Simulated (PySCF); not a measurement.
Input for PySCF:
```python
from pyscf import gto, scf, mp

mol = gto.Mole()
mol.atom = '''
    P    -1.22513273   -0.18858373    0.40247436
    P     1.15923065    0.20673919   -0.32030056
    H    -1.60413451    1.03387345   -0.14579888
    H    -1.45834842   -0.84719140   -0.80534801
    H     1.54695439   -0.87997430    0.45161677
    H     2.50405968    0.42096026   -0.73307690
'''
mol.basis = 'pc-2'
mol.spin = 2
mol.verbose = 4
mol.build()

mf = scf.UHF(mol)
mf.kernel()

pt = mp.MP2(mf, frozen=10)
pt.kernel()
print('E(MP2) = %.10f' % pt.e_tot)
```

Problem. Predict the SCF-reference HOMO energy from MP2/pc-2 in PySCF.

Solution. -8.23 eV

Problem. What SCF-reference dipole moment does MP2/pc-2 give?

Solution. 1.02 D

Problem. Give the SCF-reference <S^2> at the level MP2/pc-2.

Solution. 2.054

Problem. Estimate the SCF-reference Mulliken (on the basis functions themselves) charges in atom order that MP2/pc-2 returns for this input.

Solution. P1 0.11, P2 0.22, H3 -0.08, H4 -0.09, H5 -0.07, H6 -0.10

Problem. Give the total energy at the level MP2/pc-2.

Solution. -684.0160 Eh

These values belong to diphosphane (P2H4) as a triplet, an excited state: the molecule's ground state is a closed-shell singlet. The SCF solution isn't shown to be the lowest triplet either.
